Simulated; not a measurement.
Values are calculated unless marked as measured or tabulated.
Bh3+, 104 electrons, occupied as [Rn] 5f14 6d4.

Code: a radial shooting solver on a logarithmic mesh with Libxc functionals. Model: scalar-relativistic Kohn-Sham, Wu-Cohen GGA, spin-polarised, spherical densities, finite nucleus; open shells are filled with parallel spins first (spin-orbit coupling, left out, can overturn this in heavy ions); Fermi nuclear charge, rms radius 5.97 fm (estimated from 0.836 A^(1/3) + 0.57 fm).

Energy parts (Ry):
| part | energy |
|---|---|
| total | -82950.9902 |
| kinetic | 105785.8495 |
| electron-nucleus | -217277.2504 |
| Hartree | 29784.4495 |
| exchange-correlation | -1244.0388 |

Orbitals (lengths in bohr, moments of r in powers of bohr; <r^-3> diverges for s and p1/2):
orbital,occ.,eigenvalue (Ry),<r^-3>
1s up,1,-12485.94,-
1s down,1,-12485.94,-
2s up,1,-2487.372,-
2s down,1,-2487.364,-
2p up,3,-1928.651,93250
2p down,3,-1928.644,93250
3s up,1,-659.1127,-
3s down,1,-659.1101,-
3p up,3,-508.9156,24050
3p down,3,-508.9130,24050
3d up,5,-408.4576,2257
3d down,5,-408.4524,2257
4s up,1,-184.3907,-
4s down,1,-184.3843,-
4p up,3,-135.6780,6832
4p down,3,-135.6722,6832
4d up,5,-97.40686,600.5
4d down,5,-97.39997,600.5
4f up,7,-60.51138,140.4
4f down,7,-60.50492,140.4
5s up,1,-46.79886,-
5s down,1,-46.78353,-
5p up,3,-30.81956,1875
5p down,3,-30.80598,1875
5d up,5,-17.22723,142.2
5d down,5,-17.21313,142.3
5f up,7,-4.78670,21.48
5f down,7,-4.74835,21.71
6s up,1,-9.31063,-
6s down,1,-9.23288,-
6p up,3,-5.37294,322.4
6p down,3,-5.22314,333.5
6d up,4,-2.35644,13.67
6d down,0,-2.13587,14.12
7s up,0,-2.36546,-
7s down,0,-2.14882,-
7p up,0,-1.56262,52.94

The highest occupied level is 6d up at -32.061 eV. The configuration is held as typed, so some empty levels lie below it. The density falls to 0.001 e/bohr^3 at r = 3.62 bohr.

Run time: the run behind this took 0.51 s (wall time) on one thread of Arm Neoverse N1. The host was shared with other jobs, which can slow a run.
